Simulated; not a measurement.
Problem. All-electron atom: the polonium ion Po44+ in [Kr] 4d4. Method: Dirac Kohn-Sham, PBE, spin-unpolarised, spherical densities, finite nucleus; open shells fill j = l - 1/2 first; Fermi nuclear charge, rms radius 5.5628 fm; computed with a radial shooting solver on a logarithmic mesh with Libxc functionals. Some entries of the table are withheld. Estimate them.

orbital  occ.  eigenvalue (eV)  <r> (bohr)  r(max) (bohr)
1s1/2       2        -95124.52     0.01554       0.009480
2s1/2       2        -18869.54     0.06466        0.05548
2p1/2       2        -18228.43         (1)        0.04041
2p3/2       4        -15771.55         (2)        0.04835
3s1/2       2        -6108.506      0.1665         0.1555
3p1/2       2        -5822.623      0.1570         0.1446
3p3/2       4        -5257.158      0.1729         0.1602
3d3/2       4        -4796.011      0.1498         0.1240
3d5/2       6        -4675.901      0.1546         0.1283
4s1/2       2        -2753.596      0.3394         0.3334
4p1/2       2        -2627.748         (3)         0.3283
4p3/2       4        -2449.400         (4)         0.3537
4d3/2       4        -2250.417      0.3475         0.3369
4d5/2       0        -2213.007      0.3542         0.3438

Solution. 
(1) 2p1/2 <r> (bohr): 0.05290
(2) 2p3/2 <r> (bohr): 0.06205
(3) 4p1/2 <r> (bohr): 0.3354
(4) 4p3/2 <r> (bohr): 0.3595

Time and hardware: the calculation behind this took 0.11 s of wall time on one thread (processor not recorded).
